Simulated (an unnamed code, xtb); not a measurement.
One start relaxed at several levels (xtb for GFN2-xTB, else the unnamed code in def2-TZVP; the unnamed code runs unrestricted): Fe2H6, start arrangement: two intended bridges, planar ring.

```xyz
8

Fe    -0.3778    -0.8008    -0.8429
Fe     0.3778     0.8008     0.8429
H     -1.9701    -1.0915    -1.0351
H      0.7108    -1.5779    -1.7746
H     -0.7108     1.5779     1.7746
H      1.9701     1.0915     1.0351
H     -0.0669     0.9319    -0.8554
H      0.0669    -0.9319     0.8554
```
Charge 0, spin multiplicity 11.

Bonds are judged by distance (1.2 times the sum of covalent radii, 1.32 for bridging hydrogen, 1.5 where pieces are held stiffly; atoms across a flat four-ring of two O, N, S or halogen bridges, and doubly bridged s-block atoms, are not joined).

The multiplicity alone is fixed; the levels may sit in different spatial states.

| level | first stationary point | lowering from it (kcal/mol) | final structure | point group | Fe–Fe bonds (Å) | Fe–H bonds (Å) | lowest mode (cm⁻¹) | rough cost (core-s, shared machine) |
|---|---|---|---|---|---|---|---|---|
| GFN2-xTB | minimum | 0.0 | network as at the start; three-dimensional, 9 bonds (2 Fe with 5 neighbours, 2 H with 2 neighbours) | D2h | 2.917 | 1.844 to 2.088 | 183 | - |
| PBE-D3(BJ) | minimum | 0.0 | network as at the start; three-dimensional, 9 bonds (2 Fe with 5 neighbours, 2 H with 2 neighbours) | D2h | ? | ? | ? | 100 |

### Question
Estimate the withheld PBE-D3(BJ) entries.

### Answer

- PBE-D3(BJ), Fe–Fe bonds (Å): 2.705
- PBE-D3(BJ), Fe–H bonds (Å): 1.622 to 1.794
- PBE-D3(BJ), lowest mode (cm⁻¹): 138

The multiplicity was held at 11; other spin states were not compared, and one may lie lower.
GFN2-xTB: This xTB method has no spin polarisation; the multiplicity only sets the occupations.
PBE-D3(BJ): At the end point <S²> = 30.01.
